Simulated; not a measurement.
Fr V, configuration [Hg] 6p3.

Calculated with a radial shooting solver on a logarithmic mesh with Libxc functionals: Dirac Kohn-Sham, BLYP, spin-unpolarised, spherical densities, finite nucleus; open shells fill j = l - 1/2 first; Fermi nuclear charge, rms radius 5.6951 fm.

Energy parts (hartree):
total: -24316.1023
kinetic: 28949.6621
electron-nucleus: -61929.7488
Hartree: 9096.7780
exchange-correlation: -432.7936

Orbitals (lengths in bohr, moments of r in powers of bohr; r(max) is where P^2 peaks):
| orbital | occ. | eigenvalue (hartree) | r(max) | <1/r> | <r^4> |
|---|---|---|---|---|---|
| 1s1/2 | 2 | -3717.181 | 0.008954 | 111.3 | 2.627e-07 |
| 2s1/2 | 2 | -680.5984 | 0.05277 | 27.82 | 0.00003664 |
| 2p1/2 | 2 | -655.5892 | 0.03815 | 27.79 | 0.00002125 |
| 2p3/2 | 4 | -548.6656 | 0.04646 | 21.37 | 0.00003693 |
| 3s1/2 | 2 | -168.9474 | 0.1486 | 10.17 | 0.001311 |
| 3p1/2 | 2 | -157.4944 | 0.1380 | 10.09 | 0.001122 |
| 3p3/2 | 4 | -133.2342 | 0.1546 | 8.398 | 0.001680 |
| 3d3/2 | 4 | -114.5485 | 0.1194 | 8.301 | 0.001081 |
| 3d5/2 | 6 | -109.4919 | 0.1239 | 7.941 | 0.001217 |
| 4s1/2 | 2 | -41.95792 | 0.3322 | 4.345 | 0.02758 |
| 4p1/2 | 2 | -36.87182 | 0.3287 | 4.238 | 0.02852 |
| 4p3/2 | 4 | -30.73306 | 0.3617 | 3.654 | 0.04157 |
| 4d3/2 | 4 | -22.47990 | 0.3508 | 3.467 | 0.04555 |
| 4d5/2 | 6 | -21.33757 | 0.3606 | 3.341 | 0.05074 |
| 4f5/2 | 6 | -10.54709 | 0.3120 | 3.044 | 0.06256 |
| 4f7/2 | 8 | -10.26691 | 0.3164 | 2.996 | 0.06608 |
| 5s1/2 | 2 | -9.55477 | 0.7048 | 1.876 | 0.5610 |
| 5p1/2 | 2 | -7.68231 | 0.7307 | 1.761 | 0.7054 |
| 5p3/2 | 4 | -6.36201 | 0.8039 | 1.548 | 1.050 |
| 5d3/2 | 4 | -3.64935 | 0.8922 | 1.307 | 2.093 |
| 5d5/2 | 6 | -3.46458 | 0.9181 | 1.261 | 2.369 |
| 5f5/2 | 0 | -0.97603 | 1.446 | 0.6802 | 36.09 |
| 5f7/2 | 0 | -0.96381 | 1.476 | 0.6672 | 38.35 |
| 6s1/2 | 2 | -2.38971 | 1.553 | 0.7780 | 14.28 |
| 6p1/2 | 2 | -1.87700 | 1.711 | 0.6893 | 22.69 |
| 6p3/2 | 1 | -1.66011 | 1.893 | 0.6160 | 33.27 |
| 7s1/2 | 0 | -0.97646 | 3.336 | 0.3747 | 235.2 |

The highest occupied level is 6p3/2 at -45.174 eV. For comparison, the ionisation energy in NIST's Atomic Spectra Database is 50 eV (theoretical). In exact Kohn-Sham theory the highest level is minus the ionisation energy, but local and semilocal functionals leave it too shallow, through self-interaction and a potential that decays too fast; potentials with the right tail come closer. Summed over all electrons, <r^2> = 43.40 bohr^2, which gives a Langevin (diamagnetic) susceptibility term of -34.4 x 10^-6 cm^3/mol. The density falls to 0.001 e/bohr^3 at r = 3.53 bohr. The electron density at the nucleus is 4.088e+06 e/bohr^3.

Beside tabulated values, note that spin-unpolarised runs miss the spin-polarisation part of the exchange energy of open shells.

Timing: the run behind this needed 0.24 s on one thread (processor not recorded).
